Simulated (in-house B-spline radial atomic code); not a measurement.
Ionisation energies with and without relativity, with size and susceptibility from the Dirac run. Dirac energy differences include first-order Breit, QED and recoil terms. NIST's values go from ground level to ground level; the uncertainty of those that are theory runs from under 0.1 % in few-electron ions to several per cent in heavy many-electron ones. Computed with a B-spline radial code for spherical atoms: non-relativistic Hartree-Fock and Dirac-Hartree-Fock, averages of the configuration (point nuclei without relativity, finite nuclei with it).

For ions that NIST doesn't list, the configuration is carried over from the isoelectronic series.

```csv
ion,configuration,configuration after,ionisation non-relativistic (eV),ionisation Dirac Breit and QED (eV),tabulated value (eV),radius at density 0.001 (bohr),diamagnetic susceptibility (10⁻⁶ cm³/mol)
C3+,[He] 2s1,1s2,64.35,64.37,64.49352,2.45,-1.6652
Si3+,[Ne] 3s1,[He] 2s2 2p6,44.64,44.73,45.14179,3.045,-5.4365
Ge3+,[Ar] 3d10 4s1,[Ar] 3d10,43.98,44.60,45.7155,3.074,-11.618
Sn3+,[Kr] 4d10 5s1,[Kr] 4d10,37.84,39.25,40.74,3.36,-22.274
Pb3+,[Xe] 4f14 5d10 6s1,[Xe] 4f14 5d10,35.88,40.51,42.33256,3.402,-31.236
Fl3+,[Rn] 5f14 6d10 7s1,[Rn] 5f14 6d9 7s1,53.76,49.34,-,3.498,-44.161
```

Timing: 24 timed runs behind this needed 0.01 to 2.4 s of wall time each (median 0.2 s), on one thread (processor not recorded).
